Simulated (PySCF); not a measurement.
PySCF job for C₄H₄O, SMILES c1ccoc1, PBE/def2-TZVP. The structure is a stationary point at B3LYP-D3(BJ)/def2-SVP.

```python
import numpy as np
from pyscf import gto, scf, dft, lo
from pyscf.data import radii
from pyscf.prop.polarizability import rks as pol

mol = gto.M(
    atom='''
    C     0.00000000    0.71830429   -0.96084844
    C     0.00000000   -0.71830419   -0.96084852
    C     0.00000000   -1.09398061    0.35225238
    O     0.00000000   -0.00000006    1.15545188
    C     0.00000000    1.09398057    0.35225250
    H     0.00000000    1.37933336   -1.82477348
    H     0.00000000   -1.37933314   -1.82477364
    H     0.00000000   -2.05764398    0.85454217
    H     0.00000000    2.05764389    0.85454239
    ''',
    basis='def2-TZVP',
    charge=0,
    spin=0,
    symmetry=True,
    max_memory=1600,
    verbose=4,
)
mf = dft.RKS(mol, xc='pbe').density_fit(auxbasis='def2-universal-jkfit')
mf.grids.level = 3
mf.conv_tol = 1e-10
mf.max_cycle = 100
mf.kernel()
mf.analyze()

# [left out here: the lines that compute and print the populations, bond orders and multipoles]
```

It prints:

```
PySCF version 2.14.0

[INPUT] verbose = 4
[INPUT] num. atoms = 9
[INPUT] num. electrons = 36
[INPUT] charge = 0
[INPUT] spin (= nelec alpha-beta = 2S) = 0
[INPUT] symmetry True subgroup None
[INPUT] Mole.unit = angstrom
[INPUT] Symbol           X                Y                Z      unit          X                Y                Z       unit  Magmom
[INPUT]  1 C      0.000000000000   0.718304290000  -0.960848440000 AA    0.000000000000   1.357398382200  -1.815740398816 Bohr   0.0
[INPUT]  2 C      0.000000000000  -0.718304190000  -0.960848520000 AA    0.000000000000  -1.357398193228  -1.815740549994 Bohr   0.0
[INPUT]  3 C      0.000000000000  -1.093980610000   0.352252380000 AA    0.000000000000  -2.067323738485   0.665660524926 Bohr   0.0
[INPUT]  4 O      0.000000000000  -0.000000060000   1.155451880000 AA    0.000000000000  -0.000000113384   2.183487603314 Bohr   0.0
[INPUT]  5 C      0.000000000000   1.093980570000   0.352252500000 AA    0.000000000000   2.067323662896   0.665660751693 Bohr   0.0
[INPUT]  6 H      0.000000000000   1.379333360000  -1.824773480000 AA    0.000000000000   2.606562284876  -3.448322116570 Bohr   0.0
[INPUT]  7 H      0.000000000000  -1.379333140000  -1.824773640000 AA    0.000000000000  -2.606561869136  -3.448322418926 Bohr   0.0
[INPUT]  8 H      0.000000000000  -2.057643980000   0.854542170000 AA    0.000000000000  -3.888383584060   1.614850663192 Bohr   0.0
[INPUT]  9 H      0.000000000000   2.057643890000   0.854542390000 AA    0.000000000000   3.888383413985   1.614851078931 Bohr   0.0

nuclear repulsion = 160.665669902119
point group symmetry = C2v
symmetry origin: [ 0.00000000e+00  5.24923968e-10 -8.01827740e-17]
symmetry axis x: [-1. -0. -0.]
symmetry axis y: [0.00000000e+00 1.00000000e+00 7.67025353e-08]
symmetry axis z: [ 0.00000000e+00 -7.67025353e-08  1.00000000e+00]
num. orbitals of irrep A1 = 66
num. orbitals of irrep A2 = 25
num. orbitals of irrep B1 = 29
num. orbitals of irrep B2 = 59
number of shells = 71
number of NR pGTOs = 262
number of NR cGTOs = 179
basis = def2-TZVP
ecp = {}


[settings echo left out]
init E= -230.501964090452
HOMO (A2) = -0.266866644921183  LUMO (B1) = -0.0894568589489592  gap/eV = 4.82757
cycle= 1 E= -229.76621199822  delta_E= 0.736  |g|= 0.553  |ddm|= 2.45
HOMO (B1) = -0.148798440321276  LUMO (B1) = 0.0389242648259038  gap/eV = 5.10819
cycle= 2 E= -229.641317889368  delta_E= 0.125  |g|= 0.952  |ddm|= 1.04
HOMO (A2) = -0.196821609626157  LUMO (B1) = -0.0222909226449049  gap/eV = 4.74922
cycle= 3 E= -229.830709155302  delta_E= -0.189  |g|= 0.149  |ddm|= 0.709
HOMO (A2) = -0.210098598101549  LUMO (B1) = -0.0291209700774299  gap/eV = 4.92465
cycle= 4 E= -229.833602485015  delta_E= -0.00289  |g|= 0.0817  |ddm|= 0.117
HOMO (A2) = -0.207937693890171  LUMO (B1) = -0.0290035446152574  gap/eV = 4.86905
cycle= 5 E= -229.834823100875  delta_E= -0.00122  |g|= 0.0304  |ddm|= 0.0662
HOMO (A2) = -0.205672247521354  LUMO (B1) = -0.0268350115110016  gap/eV = 4.86641
cycle= 6 E= -229.835047976629  delta_E= -0.000225  |g|= 0.00946  |ddm|= 0.0275
HOMO (A2) = -0.206242597534639  LUMO (B1) = -0.0273391827208038  gap/eV = 4.86821
cycle= 7 E= -229.835070453721  delta_E= -2.25e-05  |g|= 0.000388  |ddm|= 0.00675
HOMO (A2) = -0.20625597236063  LUMO (B1) = -0.0273481564291533  gap/eV = 4.86833
cycle= 8 E= -229.835070485537  delta_E= -3.18e-08  |g|= 6.51e-05  |ddm|= 0.000429
HOMO (A2) = -0.206256877567253  LUMO (B1) = -0.027351563198896  gap/eV = 4.86826
cycle= 9 E= -229.835070486454  delta_E= -9.17e-10  |g|= 1.23e-05  |ddm|= 8.26e-05
HOMO (A2) = -0.206256584106686  LUMO (B1) = -0.0273508593739896  gap/eV = 4.86827
cycle= 10 E= -229.835070486497  delta_E= -4.29e-11  |g|= 1.47e-06  |ddm|= 1.76e-05
HOMO (A2) = -0.2062567223073  LUMO (B1) = -0.0273511027902662  gap/eV = 4.86827
Extra cycle  E= -229.835070486496  delta_E= 1.14e-12  |g|= 3.16e-06  |ddm|= 4.83e-06
converged SCF energy = -229.835070486496
**** SCF Summaries ****
Total Energy =                        -229.835070486495567
Nuclear Repulsion Energy =             160.665669902119191
One-electron Energy =                 -629.041664655737009
Two-electron Energy =                  238.540924267122222
Two-electron Coulomb Energy =          270.028663709674561
DFT Exchange-Correlation Energy =      -31.487739442552339
HOMO-LUMO gap [eV] =                     4.868269873825251
Wave-function symmetry = A1
occupancy for each irrep:     A1   A2   B1   B2
                               9    1    2    6
**** MO energy ****
MO #1 (A1 #1), energy= -18.8205625115204 occ= 2
MO #2 (B2 #1), energy= -9.93014542868069 occ= 2
MO #3 (A1 #2), energy= -9.93012119001986 occ= 2
MO #4 (A1 #3), energy= -9.8855720876358 occ= 2
MO #5 (B2 #2), energy= -9.8853288103432 occ= 2
MO #6 (A1 #4), energy= -1.0263451304948 occ= 2
MO #7 (A1 #5), energy= -0.724749735033207 occ= 2
MO #8 (B2 #3), energy= -0.678083536585262 occ= 2
MO #9 (B2 #4), energy= -0.542602609565467 occ= 2
MO #10 (A1 #6), energy= -0.511064403020136 occ= 2
[...]
pop of  0 C 4s            0.00033
pop of  0 C 5s            0.00006
pop of  0 C 2px           1.07013
pop of  0 C 2py           1.03028
pop of  0 C 2pz           1.07286
pop of  0 C 3px           0.00269
pop of  0 C 3py           0.00462
pop of  0 C 3pz           0.00453
pop of  0 C 4px           0.00025
pop of  0 C 4py           0.00063
pop of  0 C 4pz           0.00102
pop of  0 C 3dxy          0.00089
pop of  0 C 3dyz          0.00063
pop of  0 C 3dz^2         0.00207
pop of  0 C 3dxz          0.00052
pop of  0 C 3dx2-y2       0.00180
pop of  0 C 4dxy          0.00006
pop of  0 C 4dyz          0.00060
pop of  0 C 4dz^2         0.00014
pop of  0 C 4dxz          0.00009
pop of  0 C 4dx2-y2       0.00020
pop of  0 C 4f-3          0.00046
pop of  0 C 4f-2          0.00005
pop of  0 C 4f-1          0.00085
pop of  0 C 4f+0          0.00038
pop of  0 C 4f+1          0.00017
pop of  0 C 4f+2          0.00045
pop of  0 C 4f+3          0.00022
pop of  1 C 1s            1.99985
pop of  1 C 2s            0.98834
pop of  1 C 3s            0.00382
pop of  1 C 4s            0.00033
pop of  1 C 5s            0.00006
pop of  1 C 2px           1.07013
pop of  1 C 2py           1.03028
pop of  1 C 2pz           1.07286
pop of  1 C 3px           0.00269
pop of  1 C 3py           0.00462
pop of  1 C 3pz           0.00453
pop of  1 C 4px           0.00025
pop of  1 C 4py           0.00063
pop of  1 C 4pz           0.00102
pop of  1 C 3dxy          0.00089
pop of  1 C 3dyz          0.00063
pop of  1 C 3dz^2         0.00207
pop of  1 C 3dxz          0.00052
pop of  1 C 3dx2-y2       0.00180
pop of  1 C 4dxy          0.00006
pop of  1 C 4dyz          0.00060
pop of  1 C 4dz^2         0.00014
pop of  1 C 4dxz          0.00009
pop of  1 C 4dx2-y2       0.00020
pop of  1 C 4f-3          0.00046
pop of  1 C 4f-2          0.00005
pop of  1 C 4f-1          0.00085
pop of  1 C 4f+0          0.00038
pop of  1 C 4f+1          0.00017
pop of  1 C 4f+2          0.00045
pop of  1 C 4f+3          0.00022
pop of  2 C 1s            1.99985
pop of  2 C 2s            0.97703
pop of  2 C 3s            0.00505
pop of  2 C 4s            0.00056
pop of  2 C 5s            0.00011
pop of  2 C 2px           1.08894
pop of  2 C 2py           0.92659
pop of  2 C 2pz           0.95263
pop of  2 C 3px           0.00419
pop of  2 C 3py           0.00588
pop of  2 C 3pz           0.00907
pop of  2 C 4px           0.00032
pop of  2 C 4py           0.00059
pop of  2 C 4pz           0.00072
pop of  2 C 3dxy          0.00160
pop of  2 C 3dyz          0.00185
pop of  2 C 3dz^2         0.00172
pop of  2 C 3dxz          0.00145
pop of  2 C 3dx2-y2       0.00241
pop of  2 C 4dxy          0.00016
pop of  2 C 4dyz          0.00054
pop of  2 C 4dz^2         0.00046
pop of  2 C 4dxz          0.00007
pop of  2 C 4dx2-y2       0.00012
pop of  2 C 4f-3          0.00074
pop of  2 C 4f-2          0.00004
pop of  2 C 4f-1          0.00022
pop of  2 C 4f+0          0.00059
pop of  2 C 4f+1          0.00018
pop of  2 C 4f+2          0.00073
pop of  2 C 4f+3          0.00032
pop of  3 O 1s            1.99993
pop of  3 O 2s            1.58909
pop of  3 O 3s            0.00425
pop of  3 O 4s            0.00048
pop of  3 O 5s            0.00002
pop of  3 O 2px           1.64854
pop of  3 O 2py           1.26556
pop of  3 O 2pz           1.66906
pop of  3 O 3px           0.00194
pop of  3 O 3py           0.00725
pop of  3 O 3pz           0.00321
pop of  3 O 4px           0.00016
pop of  3 O 4py           0.00006
pop of  3 O 4pz           0.00013
pop of  3 O 3dxy          0.00075
pop of  3 O 3dyz          0.00419
pop of  3 O 3dz^2         0.00261
pop of  3 O 3dxz          0.00247
pop of  3 O 3dx2-y2       0.00171
pop of  3 O 4dxy          0.00000
pop of  3 O 4dyz          0.00018
pop of  3 O 4dz^2         0.00019
pop of  3 O 4dxz          0.00012
pop of  3 O 4dx2-y2       0.00025
pop of  3 O 4f-3          0.00020
pop of  3 O 4f-2          0.00000
pop of  3 O 4f-1          0.00000
pop of  3 O 4f+0          0.00006
pop of  3 O 4f+1          0.00002
pop of  3 O 4f+2          0.00048
pop of  3 O 4f+3          0.00018
pop of  4 C 1s            1.99985
pop of  4 C 2s            0.97703
pop of  4 C 3s            0.00505
pop of  4 C 4s            0.00056
pop of  4 C 5s            0.00011
pop of  4 C 2px           1.08894
pop of  4 C 2py           0.92659
pop of  4 C 2pz           0.95263
pop of  4 C 3px           0.00419
pop of  4 C 3py           0.00588
pop of  4 C 3pz           0.00907
pop of  4 C 4px           0.00032
pop of  4 C 4py           0.00059
pop of  4 C 4pz           0.00072
pop of  4 C 3dxy          0.00160
pop of  4 C 3dyz          0.00185
pop of  4 C 3dz^2         0.00172
pop of  4 C 3dxz          0.00145
pop of  4 C 3dx2-y2       0.00241
pop of  4 C 4dxy          0.00016
pop of  4 C 4dyz          0.00054
pop of  4 C 4dz^2         0.00046
pop of  4 C 4dxz          0.00007
pop of  4 C 4dx2-y2       0.00012
pop of  4 C 4f-3          0.00074
pop of  4 C 4f-2          0.00004
pop of  4 C 4f-1          0.00022
pop of  4 C 4f+0          0.00059
pop of  4 C 4f+1          0.00018
pop of  4 C 4f+2          0.00073
pop of  4 C 4f+3          0.00032
pop of  5 H 1s            0.85596
pop of  5 H 2s            0.00488
pop of  5 H 3s            0.00283
pop of  5 H 2px           0.00023
pop of  5 H 2py           0.00031
pop of  5 H 2pz           0.00045
pop of  6 H 1s            0.85596
pop of  6 H 2s            0.00488
pop of  6 H 3s            0.00283
pop of  6 H 2px           0.00023
pop of  6 H 2py           0.00031
pop of  6 H 2pz           0.00045
pop of  7 H 1s            0.84950
pop of  7 H 2s            0.00605
pop of  7 H 3s            0.00323
pop of  7 H 2px           0.00035
pop of  7 H 2py           0.00069
pop of  7 H 2pz           0.00026
pop of  8 H 1s            0.84950
pop of  8 H 2s            0.00605
pop of  8 H 3s            0.00323
pop of  8 H 2px           0.00035
pop of  8 H 2py           0.00069
pop of  8 H 2pz           0.00026
 [note: PySCF takes these on meta-Lowdin orbitals]
 ** Mulliken atomic charges  **
charge of    0C =     -0.18899
charge of    1C =     -0.18899
charge of    2C =      0.01529
charge of    3O =     -0.20310
charge of    4C =      0.01529
charge of    5H =      0.13533
charge of    6H =      0.13533
charge of    7H =      0.13992
charge of    8H =      0.13992
Dipole moment(X, Y, Z, Debye):  0.00000,  0.00000, -0.50082
Mulliken charges [-0.1554 -0.1554 -0.0162 -0.1492 -0.0162  0.1159  0.1159  0.1304  0.1304] spin [0. 0. 0. 0. 0. 0. 0. 0. 0.]
lowdin charges [-0.1934 -0.1934 -0.2595  0.3593 -0.2595  0.1416  0.1416  0.1315  0.1315] spin [0. 0. 0. 0. 0. 0. 0. 0. 0.]
meta_lowdin charges [-0.189  -0.189   0.0153 -0.2031  0.0153  0.1353  0.1353  0.1399  0.1399] spin [0. 0. 0. 0. 0. 0. 0. 0. 0.]
IAO charges [-0.2216 -0.2216 -0.0096 -0.2096 -0.0096  0.1654  0.1654  0.1706  0.1706] spin [0. 0. 0. 0. 0. 0. 0. 0. 0.]
bond order C1-C2: Mayer 1.251, Wiberg (Lowdin) 1.416
bond order C1-C3: Mayer 0.036, Wiberg (Lowdin) 0.316
bond order C2-C3: Mayer 1.628, Wiberg (Lowdin) 1.806
bond order C1-O4: Mayer 0.047, Wiberg (Lowdin) 0.221
bond order C2-O4: Mayer 0.047, Wiberg (Lowdin) 0.221
bond order C3-O4: Mayer 1.128, Wiberg (Lowdin) 1.565
bond order C1-C5: Mayer 1.628, Wiberg (Lowdin) 1.806
bond order C2-C5: Mayer 0.036, Wiberg (Lowdin) 0.316
bond order C3-C5: Mayer 0.111, Wiberg (Lowdin) 0.361
bond order O4-C5: Mayer 1.128, Wiberg (Lowdin) 1.565
bond order C1-H6: Mayer 0.956, Wiberg (Lowdin) 0.848
bond order C2-H7: Mayer 0.956, Wiberg (Lowdin) 0.848
bond order C3-H8: Mayer 0.963, Wiberg (Lowdin) 0.877
bond order C5-H9: Mayer 0.963, Wiberg (Lowdin) 0.877
dipole / D [ 0.      0.     -0.5008] traceless quadrupole (Buckingham) / D A [[-5.8414  0.      0.    ]
 [ 0.      5.604   0.    ]
 [ 0.      0.      0.2374]]
ESP charges [-0.2001 -0.2001 -0.0591 -0.1018 -0.0591  0.1596  0.1596  0.1505  0.1505]
Isotropic polarizability 46.2084928286
Polarizability anisotropy 24.131845596
```

The calculation finished and met its thresholds.

Cost: about 27 core-seconds (a rough figure).
